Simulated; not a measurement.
All-electron atom: Db4+ in [Xe] 4f14 5d10 5f14 6s1 6p6 6d1 7s1 (not the ground configuration).

All-electron calculation, Dirac Kohn-Sham, RPBE, spin-unpolarised, spherical densities, point nucleus; open shells fill j = l - 1/2 first. Program: a radial shooting solver on a logarithmic mesh with Libxc functionals.

Energy parts (eV):
| part | energy |
|---|---|
| total | -1082685.62 |
| kinetic | 1466732.72 |
| electron-nucleus | -2921923.56 |
| Hartree | 389322.00 |
| exchange-correlation | -16816.79 |

Orbitals (lengths in bohr, moments of r in powers of bohr; r(90%) holds 90 % of the orbital's charge):
1s1/2: occ. 2; eigenvalue (eV) -161867.8; r(90%) 0.0208
2s1/2: occ. 2; eigenvalue (eV) -31929.84; r(90%) 0.0727
2p1/2: occ. 2; eigenvalue (eV) -30879.21; r(90%) 0.0621
2p3/2: occ. 4; eigenvalue (eV) -23285.94; r(90%) 0.0784
3s1/2: occ. 2; eigenvalue (eV) -8420.019; r(90%) 0.177
3p1/2: occ. 2; eigenvalue (eV) -7950.388; r(90%) 0.169
3p3/2: occ. 4; eigenvalue (eV) -6140.845; r(90%) 0.199
3d3/2: occ. 4; eigenvalue (eV) -5453.415; r(90%) 0.177
3d5/2: occ. 6; eigenvalue (eV) -5121.619; r(90%) 0.185
4s1/2: occ. 2; eigenvalue (eV) -2342.347; r(90%) 0.367
4p1/2: occ. 2; eigenvalue (eV) -2124.440; r(90%) 0.367
4p3/2: occ. 4; eigenvalue (eV) -1622.560; r(90%) 0.423
4d3/2: occ. 4; eigenvalue (eV) -1294.955; r(90%) 0.423
4d5/2: occ. 6; eigenvalue (eV) -1209.078; r(90%) 0.438
4f5/2: occ. 6; eigenvalue (eV) -777.6251; r(90%) 0.425
4f7/2: occ. 8; eigenvalue (eV) -753.1037; r(90%) 0.433
5s1/2: occ. 2; eigenvalue (eV) -596.7168; r(90%) 0.726
5p1/2: occ. 2; eigenvalue (eV) -504.7246; r(90%) 0.750
5p3/2: occ. 4; eigenvalue (eV) -369.2252; r(90%) 0.868
5d3/2: occ. 4; eigenvalue (eV) -238.6357; r(90%) 0.954
5d5/2: occ. 6; eigenvalue (eV) -218.9468; r(90%) 0.994
5f5/2: occ. 6; eigenvalue (eV) -71.0832; r(90%) 1.34
5f7/2: occ. 8; eigenvalue (eV) -67.6646; r(90%) 1.38
6s1/2: occ. 1; eigenvalue (eV) -129.2325; r(90%) 1.55
6p1/2: occ. 2; eigenvalue (eV) -99.6637; r(90%) 1.71
6p3/2: occ. 4; eigenvalue (eV) -75.2751; r(90%) 2.03
6d3/2: occ. 1; eigenvalue (eV) -42.3335; r(90%) 2.69
6d5/2: occ. 0; eigenvalue (eV) -40.2143; r(90%) 2.81
7s1/2: occ. 1; eigenvalue (eV) -39.6675; r(90%) 3.46

The highest occupied level is 7s1/2 at -39.668 eV. The configuration is held as typed, so some empty levels lie below it. Summed over all electrons, <r^2> = 48.43 bohr^2, which gives a Langevin (diamagnetic) susceptibility term of -38.4 x 10^-6 cm^3/mol.

Run time: the run behind this needed 0.22 s of wall time on one thread (processor not recorded).
